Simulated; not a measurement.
Th2+, 88 electrons, occupied as [Rn] 5f1 6d1.

All-electron calculation, Dirac Kohn-Sham, BP86, spin-unpolarised, spherical densities, finite nucleus; open shells are shared between the two j in proportion to 2j + 1; Fermi nuclear charge, rms radius 5.7848 fm. Program: a radial shooting solver on a logarithmic mesh with Libxc functionals.

Energy parts (hartree):
part                       energy
total                 -26524.1520
kinetic                32074.1581
electron-nucleus      -68037.1332
Hartree                 9900.7732
exchange-correlation    -461.9501

Orbitals (lengths in bohr, moments of r in powers of bohr; r(90%) holds 90 % of the orbital's charge):
1s1/2: occ. 2; eigenvalue (hartree) -4030.837; <1/r> 117.8; <r> 0.01411; r(90%) 0.0261; <r^2> 0.0002787
2s1/2: occ. 2; eigenvalue (hartree) -746.9541; <1/r> 29.66; <r> 0.05847; r(90%) 0.0924; <r^2> 0.004120
2p1/2: occ. 2; eigenvalue (hartree) -720.4611; <1/r> 29.64; <r> 0.04745; r(90%) 0.0801; <r^2> 0.002849
2p3/2: occ. 4; eigenvalue (hartree) -594.2733; <1/r> 22.22; <r> 0.05741; r(90%) 0.0933; <r^2> 0.004017
3s1/2: occ. 2; eigenvalue (hartree) -187.4027; <1/r> 10.82; <r> 0.1521; r(90%) 0.224; <r^2> 0.02664
3p1/2: occ. 2; eigenvalue (hartree) -175.2067; <1/r> 10.73; <r> 0.1430; r(90%) 0.216; <r^2> 0.02396
3p3/2: occ. 4; eigenvalue (hartree) -146.3081; <1/r> 8.776; <r> 0.1610; r(90%) 0.241; <r^2> 0.03012
3d3/2: occ. 4; eigenvalue (hartree) -126.5711; <1/r> 8.679; <r> 0.1390; r(90%) 0.216; <r^2> 0.02267
3d5/2: occ. 6; eigenvalue (hartree) -120.6400; <1/r> 8.275; <r> 0.1443; r(90%) 0.223; <r^2> 0.02432
4s1/2: occ. 2; eigenvalue (hartree) -47.33279; <1/r> 4.631; <r> 0.3316; r(90%) 0.475; <r^2> 0.1243
4p1/2: occ. 2; eigenvalue (hartree) -41.84599; <1/r> 4.524; <r> 0.3303; r(90%) 0.479; <r^2> 0.1243
4p3/2: occ. 4; eigenvalue (hartree) -34.39952; <1/r> 3.851; <r> 0.3663; r(90%) 0.529; <r^2> 0.1525
4d3/2: occ. 4; eigenvalue (hartree) -25.54364; <1/r> 3.667; <r> 0.3643; r(90%) 0.540; <r^2> 0.1530
4d5/2: occ. 6; eigenvalue (hartree) -24.16612; <1/r> 3.526; <r> 0.3753; r(90%) 0.556; <r^2> 0.1621
4f5/2: occ. 6; eigenvalue (hartree) -12.55311; <1/r> 3.248; <r> 0.3677; r(90%) 0.572; <r^2> 0.1589
4f7/2: occ. 8; eigenvalue (hartree) -12.20198; <1/r> 3.195; <r> 0.3732; r(90%) 0.580; <r^2> 0.1635
5s1/2: occ. 2; eigenvalue (hartree) -10.65746; <1/r> 2.034; <r> 0.6986; r(90%) 0.987; <r^2> 0.5457
5p1/2: occ. 2; eigenvalue (hartree) -8.56530; <1/r> 1.923; <r> 0.7292; r(90%) 1.04; <r^2> 0.5972
5p3/2: occ. 4; eigenvalue (hartree) -6.86206; <1/r> 1.676; <r> 0.8087; r(90%) 1.15; <r^2> 0.7342
5d3/2: occ. 4; eigenvalue (hartree) -3.79312; <1/r> 1.448; <r> 0.9168; r(90%) 1.34; <r^2> 0.9554
5d5/2: occ. 6; eigenvalue (hartree) -3.54386; <1/r> 1.396; <r> 0.9457; r(90%) 1.38; <r^2> 1.017
5f5/2: occ. 0.428571; eigenvalue (hartree) -0.51483; <1/r> 0.8225; <r> 1.636; r(90%) 2.69; <r^2> 3.323
5f7/2: occ. 0.571429; eigenvalue (hartree) -0.49280; <1/r> 0.8002; <r> 1.683; r(90%) 2.78; <r^2> 3.525
6s1/2: occ. 2; eigenvalue (hartree) -2.04781; <1/r> 0.8531; <r> 1.554; r(90%) 2.21; <r^2> 2.696
6p1/2: occ. 2; eigenvalue (hartree) -1.45619; <1/r> 0.7530; <r> 1.741; r(90%) 2.50; <r^2> 3.402
6p3/2: occ. 4; eigenvalue (hartree) -1.17978; <1/r> 0.6543; <r> 1.965; r(90%) 2.83; <r^2> 4.334
6d3/2: occ. 0.4; eigenvalue (hartree) -0.52086; <1/r> 0.4515; <r> 2.799; r(90%) 4.15; <r^2> 8.927
6d5/2: occ. 0.6; eigenvalue (hartree) -0.49872; <1/r> 0.4349; <r> 2.898; r(90%) 4.30; <r^2> 9.560
7s1/2: occ. 0; eigenvalue (hartree) -0.52615; <1/r> 0.3498; <r> 3.630; r(90%) 5.14; <r^2> 14.66
7p1/2: occ. 0; eigenvalue (hartree) -0.39042; <1/r> 0.2965; <r> 4.273; r(90%) 6.10; <r^2> 20.38
7p3/2: occ. 0; eigenvalue (hartree) -0.34551; <1/r> 0.2666; <r> 4.737; r(90%) 6.75; <r^2> 25.04

The highest occupied level is 5f7/2 at -13.410 eV. The configuration is held as typed, so some empty levels lie below it. The electron density at the nucleus is 5.218e+06 e/bohr^3. Summed over all electrons, <r^2> = 62.86 bohr^2, which gives a Langevin (diamagnetic) susceptibility term of -49.8 x 10^-6 cm^3/mol. For comparison, the ionisation energy in NIST's Atomic Spectra Database is 18.32 eV (semi-empirical). In exact Kohn-Sham theory the highest level is minus the ionisation energy, but local and semilocal functionals leave it too shallow, through self-interaction and a potential that decays too fast; potentials with the right tail come closer.

Beside tabulated values, note that spin-unpolarised runs miss the spin-polarisation part of the exchange energy of open shells.

The calculation behind this took 0.22 s (wall time) on one thread of Arm Neoverse V2. The host was shared with other jobs, which can slow a run.
